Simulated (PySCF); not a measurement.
## Orbital energies and ionisation energy

Species: C₄H₁₂O₂Si₂.
Z-matrix (Å and degrees, PBE0-D3(BJ)/def2-SVP geometry), rows numbered from 1:
```
Si
O   1  1.6656
C   2  1.4135  1  124.55
C   3  1.5332  2  107.78  1   152.13
O   4  1.3992  3  112.63  2  -177.90
C   5  1.4052  4  115.18  3   -75.42
C   6  1.5296  5  113.21  4    72.71
Si  7  1.8892  6  109.77  5   -54.74
H   1  1.4971  2  110.30  3   -53.54
H   1  1.4870  2  106.47  3  -173.55
H   1  1.4966  2  111.28  3    66.71
H   3  1.1099  2  111.30  1    35.53
H   4  1.1015  3  108.94  2   -58.63
H   4  1.1100  3  109.01  2    58.00
H   6  1.1010  5  105.88  4  -166.04
H   6  1.1099  5  109.91  4   -50.71
H   7  1.1024  6  110.42  5  -177.98
H   7  1.1032  6  109.26  5    64.59
H   8  1.4953  3  113.06  2    76.27
H   8  1.4963  3  108.18  2   -44.62
```

Level: CAM-B3LYP/def2-SVPD (PySCF). Frontier orbitals with their largest atomic shares (Löwdin; up to four atoms above 4 %):

```
orbital  ε (eV)                            main atoms
 HOMO−3  -10.41     O2 34 %, Si1 12 %, H9 8 %, C3 7 %
 HOMO−2  -10.09   O5 20 %, C7 18 %, C6 15 %, Si8 12 %
 HOMO−1   -9.26    O5 32 %, O2 12 %, C3 11 %, C7 10 %
   HOMO   -8.59                                     ?
   LUMO    0.94    Si1 27 %, O2 9 %, H11 9 %, Si8 9 %
 LUMO+1    1.17   Si8 21 %, Si1 13 %, C7 8 %, H19 7 %
 LUMO+2    1.39  Si1 44 %, H9 10 %, H10 10 %, H11 9 %
```

What vertical ionisation energy does ΔSCF give, and how far is −ε(HOMO) from it?

ΔSCF: 9.20 eV (887 kJ/mol; threshold wavelength 135 nm); ⟨S²⟩ of the doublet left behind is 0.755, against 0.75 for a pure doublet. −ε(HOMO) is 8.59 eV, 0.61 eV below it. For the exact functional −ε(HOMO) would equal the first vertical ionisation energy; CAM-B3LYP (range-separated hybrid) falls short of its own ΔSCF value by 7 %.

On which atoms does the HOMO lie?

O2 (silyl ether oxygen) 24 %, C3 (sp3 carbon bound to oxygen) 18 %, O5 (cyclic ether oxygen) 17 %, Si8 (SiH2 silicon) 10 %, so no atom holds as much as 40 %. The HOMO−1 lies 0.67 eV lower.

What kinetic energy would electrons from this vertical process carry with Lyman-α light (10.199 eV)?

10.20 − 9.20 = 1.00 eV.

Shift the occupied levels rigidly so that −ε(HOMO) equals the ΔSCF value. What binding energies result?

The shift is +0.61 eV: HOMO 9.20, HOMO−1 9.87, HOMO−2 10.70, HOMO−3 11.02 eV. A rigid shift is only a rough guide to the deeper ionisations.

With α = 106.2 au, estimate the like-pair dispersion coefficient by London's formula C6 = (3/4)α²I.

I = 0.3380 Eh, so C6 ≈ 2860 au; the Casimir–Polder integral at the same level gives 4490 au, 1.57 times as much.

The structure is a single PBE0-D3(BJ)/def2-SVP conformer in the gas phase; no vibrational or solvent corrections.

The TDDFT CAM-B3LYP/def2-SVPD run behind this (20 atoms in its input) needed 9.9 min of wall time on one thread of Arm Neoverse N1, with a peak memory of 1.4 GiB. The host was shared, so the time is rough.
